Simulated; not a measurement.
The numbers below are computed, except where a source is named.
Ionisation ladder of nitrogen, from N to N6+. Each ion is in the ground configuration listed by NIST, and IE = E(next ion) - E(this ion), with E = 0 for the bare nucleus. Code: a radial shooting solver on a logarithmic mesh with Libxc functionals. Model: non-relativistic Kohn-Sham, BLYP, spin-polarised, spherical densities, point nucleus; open shells are filled with parallel spins first.

| species | configuration | IE, Delta-SCF (eV) | <r> HOMO (bohr) | IE, NIST (eV) | kind | error (eV) |
|---|---|---|---|---|---|---|
| N | [He] 2s2 2p3 | 14.735 | 1.43 | 14.534 | exp. | +0.201 |
| N+ | [He] 2s2 2p2 | 30.040 | 1.25 | 29.601 | semi-emp. | +0.439 |
| N2+ | [He] 2s2 2p1 | 47.757 | 1.13 | 47.445 | semi-emp. | +0.312 |
| N3+ | [He] 2s2 | 76.417 | 1.11 | 77.474 | exp. | -1.056 |
| N4+ | [He] 2s1 | 98.648 | 1.05 | 97.890 | exp. | +0.758 |
| N5+ | [He] | 551.79 | 0.227 | 552.07 | theory | -0.3 |
| N6+ | 1s1 | 666.17 | 0.215 | 667.05 | theory | -0.9 |

Reference values: NIST Atomic Spectra Database (exp. = measured, semi-emp. = semi-empirical, theory = theoretical value adopted there). The ionisation energy per charge of the ion left behind rises most, in proportion, at N5+ ([He]), from 19.730 to 91.964 eV. Against the entries that are not theoretical the mean signed error is +0.6 % and the largest +1.5 %. Open shells are spherical and high-spin; term and fine-structure splittings are not resolved.

Timing: 7 timed runs behind this took 0.03 to 3.9 s of wall time each (median 0.07 s), on one thread (processor not recorded).
